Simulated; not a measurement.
Values are calculated unless marked as measured or tabulated.
Rf+, 103 electrons, occupied as [Rn] 5f14 6d1 7s2 (the NIST ground configuration).

Level of theory: non-relativistic Kohn-Sham, TPSS, spin-polarised, spherical densities, point nucleus; open shells are filled with parallel spins first (spin-orbit coupling, left out, can overturn this in heavy ions); meta-GGA in the generalised Kohn-Sham scheme; relativity is left out, which matters for an element this heavy (a radial shooting solver on a logarithmic mesh with Libxc functionals).

Energy parts (hartree):
| part | energy |
|---|---|
| total | -34340.5161 |
| kinetic | 34334.4391 |
| electron-nucleus | -81458.4770 |
| Hartree | 13315.5545 |
| exchange-correlation | -532.0326 |

Orbitals (lengths in bohr, moments of r in powers of bohr; <r^-3> diverges for s and p1/2):
| orbital | occ. | eigenvalue (hartree) | <r^4> | <r^-3> | <r^2> |
|---|---|---|---|---|---|
| 1s up | 1 | -4764.672 | 1.997e-07 | - | 0.0002817 |
| 1s down | 1 | -4764.673 | 1.997e-07 | - | 0.0002817 |
| 2s up | 1 | -847.1791 | 0.00003063 | - | 0.004287 |
| 2s down | 1 | -847.1783 | 0.00003063 | - | 0.004287 |
| 2p up | 3 | -822.8751 | 0.00001886 | 41250 | 0.003138 |
| 2p down | 3 | -822.8745 | 0.00001886 | 41250 | 0.003138 |
| 3s up | 1 | -222.3464 | 0.0009479 | - | 0.02535 |
| 3s down | 1 | -222.3463 | 0.0009479 | - | 0.02535 |
| 3p up | 3 | -210.1590 | 0.0008124 | 9587 | 0.02299 |
| 3p down | 3 | -210.1589 | 0.0008124 | 9587 | 0.02299 |
| 3d up | 5 | -187.4632 | 0.0005051 | 1769 | 0.01720 |
| 3d down | 5 | -187.4627 | 0.0005052 | 1769 | 0.01720 |
| 4s up | 1 | -59.92982 | 0.01670 | - | 0.1090 |
| 4s down | 1 | -59.92953 | 0.01670 | - | 0.1090 |
| 4p up | 3 | -54.05061 | 0.01674 | 2631 | 0.1080 |
| 4p down | 3 | -54.05023 | 0.01674 | 2631 | 0.1080 |
| 4d up | 5 | -43.05175 | 0.01632 | 453.3 | 0.1041 |
| 4d down | 5 | -43.05118 | 0.01632 | 453.2 | 0.1041 |
| 4f up | 7 | -27.64031 | 0.01410 | 124.7 | 0.09131 |
| 4f down | 7 | -27.63975 | 0.01410 | 124.7 | 0.09131 |
| 5s up | 1 | -13.60833 | 0.2615 | - | 0.4336 |
| 5s down | 1 | -13.60733 | 0.2615 | - | 0.4336 |
| 5p up | 3 | -11.15371 | 0.3036 | 687.1 | 0.4632 |
| 5p down | 3 | -11.15280 | 0.3036 | 687.0 | 0.4632 |
| 5d up | 5 | -6.76333 | 0.4417 | 102.7 | 0.5449 |
| 5d down | 5 | -6.76236 | 0.4413 | 102.7 | 0.5447 |
| 5f up | 7 | -1.43152 | 1.593 | 17.92 | 0.9231 |
| 5f down | 7 | -1.42783 | 1.568 | 17.97 | 0.9181 |
| 6s up | 1 | -2.14281 | 6.917 | - | 2.191 |
| 6s down | 1 | -2.12631 | 6.825 | - | 2.178 |
| 6p up | 3 | -1.44631 | 11.19 | 102.9 | 2.736 |
| 6p down | 3 | -1.42588 | 11.04 | 104.1 | 2.717 |
| 6d up | 1 | -0.45888 | 60.20 | 7.763 | 5.878 |
| 6d down | 0 | -0.43396 | 63.73 | 7.760 | 5.993 |
| 7s up | 1 | -0.37710 | 308.1 | - | 14.56 |
| 7s down | 1 | -0.36366 | 328.1 | - | 15.01 |

The highest occupied level is 7s down at -9.896 eV. The configuration is held as typed, so some empty levels lie below it. Virial ratio -V/T = 2.00018. Spin moment in Bohr magnetons: 1. The density falls to 0.001 e/bohr^3 at r = 4.95 bohr. For comparison, the ionisation energy in NIST's Atomic Spectra Database is 14.35 eV (theoretical). In exact Kohn-Sham theory the highest level is minus the ionisation energy, but local and semilocal functionals leave it too shallow, through self-interaction and a potential that decays too fast; potentials with the right tail come closer. The electron density at the nucleus is 8.154e+05 e/bohr^3. Summed over all electrons, <r^2> = 81.73 bohr^2, which gives a Langevin (diamagnetic) susceptibility term of -64.7 x 10^-6 cm^3/mol. The spin density at the nucleus is -0.178 e/bohr^3 (1s 0.001, 2s -0.038, 3s -0.031, 4s 0.015, 5s 0.127, 6s -1.308, 7s 1.055).

Timing: the run behind this took 0.42 s (wall time) on one thread (processor not recorded).
